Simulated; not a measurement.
The numbers below are computed, except where a source is named.
Problem. Numerical settings for neutral seaborgium, [Rn] 5f14 6d4 7s2. Code: a radial shooting solver on a logarithmic mesh with Libxc functionals. Model: scalar-relativistic Kohn-Sham, LDA (Slater exchange, Perdew-Wang correlation), spin-unpolarised, spherical densities, finite nucleus; Fermi nuclear charge, rms radius 5.97 fm (estimated from 0.836 A^(1/3) + 0.57 fm). The defaults (mesh step 0.008 in ln r, mesh end at 40 bohr or more with all orbitals vanishing there, Anderson mixing 0.5 over 9 steps, residual threshold near 1e-9 with the energy settled to 1e-9 hartree or 1e-11 of itself, here a cap of 85 iterations) give E = -40435.293 hartree and 6d at -3.894 eV in 15 iterations. Run on one thread of a shared host, so times are rough (Arm Neoverse V2): 0.19 s of CPU time, 0.19 s wall, 15 iterations on 2440 mesh points. One setting is changed at a time: mesh step in ln r 0.05; mesh step in ln r 0.012; mesh step in ln r 0.2; mesh end (bohr) 20; mesh end (bohr) 5; residual threshold 0.01; residual threshold 1e-05; mixing 2.5; linear mixing, mixing 0.5; linear mixing, mixing 0.05; mixing history 3; iteration cap 2. Which runs fail to converge, and which converge to a wrong energy?

Solution. Not converged within the cap: mesh step in ln r 0.2; linear mixing, mixing 0.05; iteration cap 2. Settings that end as converged yet miss the energy by more than 1 mhartree: mesh step in ln r 0.05 (+0.00102 hartree); mesh end (bohr) 5 (+0.175 hartree).
